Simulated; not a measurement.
Polarisabilities and homonuclear dispersion coefficients (atomic units). All-electron calculation, non-relativistic Kohn-Sham, LB94 model potential, spin-polarised, spherical densities, point nucleus; open shells are filled with parallel spins first (spin-orbit coupling, left out, can overturn this in heavy ions). Program: a radial shooting solver on a logarithmic mesh with Libxc functionals. Response by self-consistent Sternheimer equations with the Hartree and adiabatic LDA kernel. For heavy and open-shell atoms this level of theory can miss by tens of per cent. "Uncoupled" leaves out the induced potential. Quadrupole and octupole values are given only where no p, d or f shell is open. The Sternheimer factor gamma scales a distant field gradient at the nucleus by 1 - gamma.

| species | configuration | alpha1 (bohr^3) | alpha1, uncoupled | alpha2 (bohr^5) | alpha3 (bohr^7) | C6 | C8 | Sternheimer gamma | recommended alpha1 |
|---|---|---|---|---|---|---|---|---|---|
| Pa | [Rn] 5f2 6d1 7s2 | 189.4 | 380.4 | - | - | 3367 | - | - | 154 +/- 20 |
| Mo2+ | [Kr] 4d4 | 9.416 | 13.34 | - | - | 50.37 | - | - | - |
| Ar3+ | [Ne] 3s2 3p3 | 3.642 | 5.999 | - | - | 9.977 | - | - | - |
| Tm+ | [Xe] 4f13 6s1 | 65.21 | 88.19 | - | - | 500.5 | - | - | - |
| Bi | [Hg] 6p3 | 51.53 | 81.84 | - | - | 625.0 | - | - | 48 +/- 4 |
| Xe+ | [Kr] 4d10 5s2 5p5 | 18.18 | 30.76 | - | - | 157.5 | - | - | - |
| Kr | [Kr] | 16.97 | 26.41 | 98.77 | 1236 | 130.7 | 4065 | -83.7 | 16.78 +/- 0.02 |

Recommended values: Schwerdtfeger and Nagle, table of static dipole polarisabilities (2023 update), measured or computed.

Beside tabulated values, note that relativity, absent from the non-relativistic runs, is large for the heavy elements.

Run times: 7 timed runs behind this took 0.34 to 4.5 s of wall time each (median 1 s), on one thread (processor not recorded).
